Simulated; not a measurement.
Species: Pm III. Configuration: [Kr] 4d10 4f(5/2: 5, 7/2: 0) 5s2 5p(1/2: 1, 3/2: 4) 6s1 (not the ground configuration). All-electron calculation, Dirac Kohn-Sham, BLYP, spin-unpolarised, spherical densities, finite nucleus; Fermi nuclear charge, rms radius 4.962 fm. Program: a radial shooting solver on a logarithmic mesh with Libxc functionals.

Normalised radial functions P(r) = r R(r) (large component), r in bohr:

```
   r/bohr * 5s1/2, o 5p1/2, + 5p3/2 (the largest magnitude, 0.945, reaches the edge; | marks zero, & curves that meet)
 0.001111                             &*
 0.001494                             & *
 0.002025                             & *
 0.002745                             & *
  0.00369                             &  *
 0.005001                             +o  *
 0.006778                             |&  *
 0.009113                             |&  *
  0.01235                             |+o *
  0.01674                             | +o*
  0.02268                             | *+o
   0.0305                            *|    &
  0.04133                         *   |     &
  0.05602                      *      |     &
  0.07531                      *      |   &
   0.1021                           *o+
   0.1383                      o+     |    *
    0.186                    &        |         *
   0.2521                        +o   |     *
   0.3416                      *      |    +o
   0.4593              *              |            +o
   0.6225                      *      |       o+
   0.8436                    o  +     |            *
    1.134      o +                    |                          *
    1.537   &                         |                         *
    2.083          +o                 |              *
    2.801                    +o       |    *
    3.796                          +o |*
    5.144                             &
    6.917                             &
    9.374                             &
```

5s1/2: eigenvalue -59.497 eV, 4 radial nodes at r = 0.0284, 0.112, 0.295, 0.702 bohr, <r> = 1.42 bohr, 90 % of the charge inside 2.05 bohr. 5p1/2: eigenvalue -42.258 eV, 3 radial nodes at r = 0.0959, 0.287, 0.728 bohr, <r> = 1.59 bohr, 90 % of the charge inside 2.32 bohr. 5p3/2: eigenvalue -38.772 eV, 3 radial nodes at r = 0.102, 0.301, 0.763 bohr, <r> = 1.67 bohr, 90 % of the charge inside 2.44 bohr.

The calculation behind this took 0.17 s on one thread (processor not recorded).
